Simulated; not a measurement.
The numbers below are computed, except where a source is named.
Isoelectronic series with 75 electrons, each ion in its NIST ground configuration. Code: a radial shooting solver on a logarithmic mesh with Libxc functionals. Model: scalar-relativistic Kohn-Sham, BLYP, spin-polarised, spherical densities, finite nucleus; open shells are filled with parallel spins first (spin-orbit coupling, left out, can overturn this in heavy ions); Fermi nuclear charge, rms radius of each element as measured or else 0.836 A^(1/3) + 0.57 fm. Total energies (hartree) and orbital eigenvalues (eV) (* marks an orbital that is empty in some or all of the ions):

| ion | configuration | E (hartree) | 5d down* | 6s down* | 5d up | 6s up* |
|---|---|---|---|---|---|---|
| Re | [Xe] 4f14 5d5 6s2 | -16690.5136 | -3.5658 | -4.9823 | -6.0569 | -6.2817 |
| Bi8+ | [Xe] 4f14 5d7 | -21508.1355 | -133.7778 | -104.7832 | -136.5819 | -106.3637 |
| Pa16+ | [Xe] 4f14 5d7 | -27113.4614 | -358.7117 | -277.1364 | -362.4631 | -279.2992 |
| Es24+ | [Xe] 4f14 5d7 | -33585.9060 | -662.1437 | -515.2069 | -666.7457 | -517.9589 |
| Bh32+ | [Xe] 4f14 5d7 | -41040.5736 | -1041.319 | -822.0308 | -1046.741 | -825.4168 |

5d down drops below 6s down between Re and Bi8+. 5d up drops below 6s up between Re and Bi8+.

Time and hardware: 5 timed runs behind this needed 0.37 to 0.4 s of wall time each (median 0.37 s), on one thread (processor not recorded).
